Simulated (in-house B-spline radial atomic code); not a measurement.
Ionising Sg⁺ with different functionals

Computed with a radial B-spline atomic code at the basis-set limit: scalar-relativistic (spin-free X2C) Hamiltonian, Fermi nucleus of rms radius 5.96664 fm, spin-polarised at highest spin, spherical fractional occupations for the functionals, and exact exchange of hybrids averaged over the configuration. The ionisation energy is the difference of two self-consistent energies, [Rn] 5f14 6d3 7s2 → [Rn] 5f14 6d3 7s1, without Breit or QED terms; ε is the level of the shell that loses the electron (its least bound occupied spin orbital). There is no spin-orbit coupling in this Hamiltonian.

```
   method                    rung  ΔSCF (eV)  -ε(7s) (eV)
     PBE0           global hybrid      16.34        13.90
    B3LYP           global hybrid      16.85        14.03
    TPSSh           global hybrid      16.30        13.35
BHandHLYP           global hybrid      16.46        14.69
  r2SCAN0           global hybrid      16.06        13.98
    B97-1           global hybrid      17.06        13.90
    HSE06  range-separated hybrid          ?            ?
    wB97X  range-separated hybrid          ?            ?
CAM-B3LYP  range-separated hybrid      16.80        15.33
  LC-wPBE  range-separated hybrid      16.14        16.17
```

(1) What does HSE06 give?

(2) What does wB97X give?

(3) Among the functionals, which spreads more, the ΔSCF values or the orbital energies?

(4) How do they compare with the NIST value?

Answers

(1) ΔSCF 16.39 eV, and -ε(7s) = 13.62 eV.

(2) ΔSCF 17.19 eV, and -ε(7s) = 16.50 eV.

(3) The orbital energies: ΔSCF values span about 1.13 eV and the orbital energies 3.15 eV.

(4) NIST lists 17.1 eV ± 0.5 (semi-empirical, ground level to ground level). Errors run from -1.04 to +0.09 eV; B97-1 is closest (-0.04 eV), though others lie within the uncertainty of it, and part of that can be cancellation, since the calculations leave out spin-orbit coupling, Breit-QED terms, multiplet and fine-structure energies.

Time and hardware: 10 timed runs behind this took 0.91 to 7.3 s of wall time each (median 1.4 s), on one thread (processor not recorded).
